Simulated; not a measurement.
Th4+, 86 electrons, occupied as [Rn]. Method: scalar-relativistic Kohn-Sham, r2SCAN, spin-polarised, spherical densities, finite nucleus; meta-GGA in the generalised Kohn-Sham scheme; Fermi nuclear charge, rms radius 5.7848 fm; computed with a radial shooting solver on a logarithmic mesh with Libxc functionals.

Unscreened Slater integrals over Kohn-Sham orbitals (eV). They are taken over the spin-up orbitals.

| integral | value |
|---|---|
| F0(6p,6p) | 13.533 |
| F2(6p,6p) | 7.4701 |
| F0(6p,6s) | 14.562 |
| G1(6p,6s) | 9.2999 |
| F0(6p,5d) | 16.358 |
| F2(6p,5d) | 5.6472 |
| G1(6p,5d) | 1.7516 |
| G3(6p,5d) | 1.6657 |
| F0(6s,6s) | 16.015 |
| F0(6s,5d) | 18.794 |
| G2(6s,5d) | 3.3297 |
| F0(5d,5d) | 26.371 |
| F2(5d,5d) | 13.994 |
| F4(5d,5d) | 9.5182 |

Run time: the run behind this took 0.19 s of wall time on one thread (processor not recorded).
